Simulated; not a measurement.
Reaction (formal exchange of groups at a C–Cl bond): `ClCCl` + `[CH3][ZnH]` → `[CH3][Zn][CH2]Cl` + HCl

Gas-phase electronic energies from the program, PBE0-D4/def2-TZVP geometries. CCSD(T)/CBS adds triple-zeta CCSD(T) − MP2 to the extrapolated MP2 energy (def2 sets, frozen cores). This one scheme is used for every species. DFT in def2-TZVPP. B3LYP here is the variant with VWN-RPA as its local correlation; programs differ in this. Scalar relativity is left out up to krypton. Each species was taken in one conformer, which may not be the lowest.

`ClCCl`:

Z-matrix (Å, degrees):
```
C
Cl 1 1.762
Cl 1 1.762 2 112.9
H 1 1.086 2 108.1 3 119.6
H 1 1.086 2 108.1 3 -119.6
```

`[CH3][ZnH]`:

Cartesian coordinates in Å:
```
C -0.307 0.593 0.235
Zn 0.534 -1.033 -0.410
H -1.237 0.371 0.764
H 0.351 1.129 0.925
H -0.545 1.267 -0.592
H 1.204 -2.327 -0.923
```

`[CH3][Zn][CH2]Cl`:

```xyz
9

C    -1.535    1.034    0.679
Zn    0.049    0.119    0.047
C     1.606   -0.866   -0.613
Cl    0.974   -2.438   -1.236
H    -2.419    0.403    0.562
H    -1.441    1.292    1.736
H    -1.702    1.957    0.119
H     2.344   -1.111    0.150
H     2.124   -0.390   -1.445
```

HCl:

Cartesian coordinates in Å:
```
Cl 0.152 -0.608 -0.127
H -0.152 0.608 0.127
```

```json
{"level": "PBE-D4", "ΔE (kJ/mol)": "-50.1", "difference from CCSD(T)/CBS": "10.4"}
{"level": "r2SCAN-D4", "ΔE (kJ/mol)": "-53.8", "difference from CCSD(T)/CBS": "6.7"}
{"level": "PBE0-D4", "ΔE (kJ/mol)": "-52.2", "difference from CCSD(T)/CBS": "8.3"}
{"level": "B3LYP-D4", "ΔE (kJ/mol)": "-51.3", "difference from CCSD(T)/CBS": "9.2"}
{"level": "ωB97X-V", "ΔE (kJ/mol)": "-51.3", "difference from CCSD(T)/CBS": "9.2"}
{"level": "ωB97M-V", "ΔE (kJ/mol)": "-53.0", "difference from CCSD(T)/CBS": "7.5"}
{"level": "B2PLYP", "ΔE (kJ/mol)": "-54.8", "difference from CCSD(T)/CBS": "5.7"}
{"level": "PBE", "ΔE (kJ/mol)": "-50.0", "difference from CCSD(T)/CBS": "10.5"}
{"level": "r2SCAN", "ΔE (kJ/mol)": "-53.5", "difference from CCSD(T)/CBS": "7.0"}
{"level": "PBE0", "ΔE (kJ/mol)": "-51.9", "difference from CCSD(T)/CBS": "8.6"}
{"level": "B3LYP", "ΔE (kJ/mol)": "-51.3", "difference from CCSD(T)/CBS": "9.2"}
{"level": "HF/def2-TZVPP", "ΔE (kJ/mol)": "-48.4", "difference from CCSD(T)/CBS": "12.1"}
{"level": "MP2/def2-TZVPP", "ΔE (kJ/mol)": "-61.2", "difference from CCSD(T)/CBS": "-0.7"}
{"level": "SCS-MP2/def2-TZVPP", "ΔE (kJ/mol)": "-56.7", "difference from CCSD(T)/CBS": "3.8"}
{"level": "CCSD/def2-TZVPP", "ΔE (kJ/mol)": "-58.8", "difference from CCSD(T)/CBS": "1.7"}
{"level": "CCSD(T)/def2-TZVPP", "ΔE (kJ/mol)": "-58.8", "difference from CCSD(T)/CBS": "1.7"}
{"level": "HF/def2-QZVPP", "ΔE (kJ/mol)": "-49.0", "difference from CCSD(T)/CBS": "11.5"}
{"level": "MP2/def2-QZVPP", "ΔE (kJ/mol)": "-62.4", "difference from CCSD(T)/CBS": "-1.9"}
{"level": "SCS-MP2/def2-QZVPP", "ΔE (kJ/mol)": "-57.9", "difference from CCSD(T)/CBS": "2.6"}
{"level": "HF/CBS(def2)", "ΔE (kJ/mol)": "-49.1", "difference from CCSD(T)/CBS": "11.4"}
{"level": "MP2/CBS(def2)", "ΔE (kJ/mol)": "-62.9", "difference from CCSD(T)/CBS": "-2.4"}
{"level": "CCSD/CBS(def2)", "ΔE (kJ/mol)": "-60.5", "difference from CCSD(T)/CBS": "0.0"}
{"level": "CCSD(T)/CBS", "ΔE (kJ/mol)": "-60.5", "difference from CCSD(T)/CBS": "0"}
```

Largest T1 diagnostic among the species: 0.014.

In def2-TZVPP, CCSD(T) changes the Hartree–Fock value by −10.4 kJ/mol (the triples alone add +0.0 kJ/mol) and MP2 changes it by −12.8 kJ/mol.

CCSD(T)/CBS has its own doubt, a few kJ/mol, so smaller differences from it don't rank the levels.

Wall times of runs on species here (2 to 9 atoms): PBE-D4/def2-TZVPP single point (4 runs), 0.25 to 3.9 s each; B3LYP-D4/def2-TZVPP single point (4 runs), 0.25 to 8 s each; r2SCAN-D4/def2-TZVPP single point (4 runs), 0.6 to 7.5 s each; B97M-V/def2-TZVPP single point (3 runs), 0.7 to 4.7 s each; PBE0-D4/def2-TZVP relaxation (4 runs), 0.65 to 33 s each; CCSD(T)/def2-QZVPP single point (2 runs), 0.95 to 24 s each. They ran on 2 to 4 threads of Arm Neoverse N1 or Arm Neoverse V2 (where recorded). Some hosts were shared, so the times are rough. The program was a development build.
